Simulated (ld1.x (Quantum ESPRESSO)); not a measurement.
Building the PAW potential for Pu (BLYP, scalar-relativistic).

- Element: plutonium
- Generator: ld1.x (Quantum ESPRESSO) 7.5
- Type: PAW
- Functional: BLYP
- Relativity: scalar-relativistic
- Frozen core: [Xe] 4f14 5d10
- Valence charge: 16
- Reference configuration: 5f6 6s2 6p6 6d0 7s1.75 7p0.25
- Partial waves: 6s (bound): rcut 2.00, rcutus 2.50 bohr; 7s (bound): rcut 2.00, rcutus 2.50 bohr; 6p (bound): rcut 2.45, rcutus 3.05 bohr; 7p (bound): rcut 2.45, rcutus 3.05 bohr; 6d (bound, empty): rcut 2.85, rcutus 3.65 bohr; 6d channel at 0.7 Ry: rcut 2.85, rcutus 3.65 bohr; 5f (bound): rcut 1.30, rcutus 1.65 bohr; 5f channel at 0.3 Ry: rcut 1.30, rcutus 1.65 bohr
- Local potential: all-electron potential smoothed inside 1.95 bohr (lloc = -2)
- Core correction: Bessel-smoothed model core inside 1.25 bohr
- Augmentation charge: BESSEL, radius 1.45 bohr

All-electron outer shells of the reference configuration (BLYP, scalar-relativistic, ld1.x):

| shell | level (eV) | outermost node (bohr) | outermost maximum (bohr) |
| --- | --- | --- | --- |
| 5p | -223.16 | 0.39 | 0.67 |
| 5d | -106.12 | 0.41 | 0.76 |
| 6s | -49.24 | 0.75 | 1.29 |
| 6p | -22.58 | 0.85 | 1.56 |
| 7s | -4.02 | 1.69 | 3.43 |
| 5f | -2.15 | 0.42 | 0.99 |
| 6d | -1.51 | 1.03 | 2.48 |
| 7p | -1.06 | 2.18 | 5.18 |

What the tests gave:

| Item | Value |
| --- | --- |
| Configuration tests | test run stopped at test 6 of 7 (negative rho), 1 before it not solved; not counted: 5f5 6s2 6p6 6d1 7s1 7p0 (solver errors, printed error -1632 eV) |
| Lowest eigenvalue of the overlap operator | -0.34 (d channel); it is negative, so in a basis up to 400 Ry S is not positive definite and the file is unfit for use |

The ghost test of this file was not conclusive. Its overlap operator is not positive definite in a basis up to 400 Ry (lowest eigenvalue p -0.05, d -0.34), so the file is unfit for use: the generalised eigenproblem breaks down once the basis is large enough, and its test numbers describe a broken file.

Generation and tests took about 6.7 s on one core of a shared server CPU.
